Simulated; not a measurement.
# Relative stability

The two ends of one reaction step of CH6AlClO, closed shell (PBE0-D4/def2-TZVP).

A:

Al1  (0.102, 0.388, 0.533)
Cl2  (1.821, 0.301, 1.754)
C3  (0.248, 0.584, -1.382)
O4  (-1.409, 0.470, 1.291)
H5  (0.332, -2.081, 0.455)
H6  (-0.416, -2.009, 0.423)
H7  (1.043, -0.046, -1.788)
H8  (0.489, 1.617, -1.647)
H9  (-0.690, 0.325, -1.879)
H10  (-1.517, 0.451, 2.241)
(Å)

B:

```
10
angstrom
Al -0.5536 -0.2271 0.1745
Cl 1.8651 -0.3976 1.4924
C 0.1211 0.5828 -1.4597
O -1.3860 0.7970 1.2564
H 1.7025 -1.6707 1.5092
H -0.6774 -1.8070 0.3836
H 0.9457 0.0104 -1.8936
H 0.4707 1.6043 -1.2857
H -0.6671 0.6386 -2.2181
H -1.8208 0.4692 2.0410
```

Computed with an electronic-structure code (basis: def2-TZVPP); correlated methods freeze the cores. B3LYP uses VWN-RPA correlation.

Task: Which structure is lower at CCSD(T), and by how much? (To be estimated.)

Result: Computed: A, by 1.422 eV (electronic energy, against the other). By their contacts, A is a complex of CH₄AlClO ([CH3][Al]([OH])[Cl]) + H₂ and B is a complex of CH₅AlO ([CH3][AlH][OH]) + HCl.

All methods give the same order:

```tsv
method	E(B) − E(A) (eV)
SPW92	1.334
PBE-D4	1.410
BLYP-D4	1.437
r2SCAN-D4	1.506
B97M-V	1.357
PBE0-D4	1.431
B3LYP-D4	1.449
r2SCAN0-D4	1.503
BHLYP-D4	1.469
CAM-B3LYP-D4	1.424
wB97X-V	1.430
wB97M-V	1.440
B2PLYP	1.465
PBE-QIDH	1.470
RPA on PBE	1.335
HF	1.475
MP2	1.505
CCSD	1.415
CCSD(T)	1.422
```

T1 diagnostic: at most 0.010.

Labels in which every atom is bracketed show which atoms are joined, not bond orders.

For scale, one of the runs: CCSD(T)/def2-TZVPP, 230 basis functions, launched by `dft run in.yaml --threads 4 --pin off --events-out ev --progress --plain --max-ram 9574MiB`. Hardware: 4 CPU threads of an Arm Neoverse V1, shared host. Wall time 79 s; peak host memory 3.8 GiB.
